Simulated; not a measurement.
The same ligand exchange along the group B, Ga, In.

Isolated molecules relaxed with PBE0-D4/def2-TZVP; ΔE leaves out vibrations. CCSD(T)/CBS is the MP2 limit (def2-TZVPP, def2-QZVPP) plus CCSD(T) − MP2 in def2-TZVPP, frozen cores. This one scheme is used for every species. DFT in def2-TZVPP. B3LYP here is the variant with VWN-RPA as its local correlation; programs differ in this. Elements past krypton have def2 core potentials. For Ga, In outer-core shells are correlated without core-valence functions, which leaves a few kJ/mol of doubt a bond. Scalar relativity is left out up to krypton.

```tsv
reaction	B3LYP-D4 (kJ/mol)	PBE0-D4 (kJ/mol)	CCSD(T)/CBS(def2) (kJ/mol)
`BC(C)C` + NH₃ → `BN` + propane	-158	-153	-150
`C[CH](C)[GaH2]` + NH₃ → `[NH2][GaH2]` + propane	-84	-81	-82
`C[CH](C)[InH2]` + NH₃ → `[NH2][InH2]` + propane	-63	-59	-59
```

Largest T1 diagnostic: 0.016, for `[NH2][InH2]`.

Wall-clock times of runs on species here: PBE0-D4/def2-TZVP vibrational analysis (8 runs), 7.5 s to 10 min each. They ran on 2 to 4 threads of various AMD EPYC and Arm Neoverse processors (where recorded). Some shared hosts; development build.
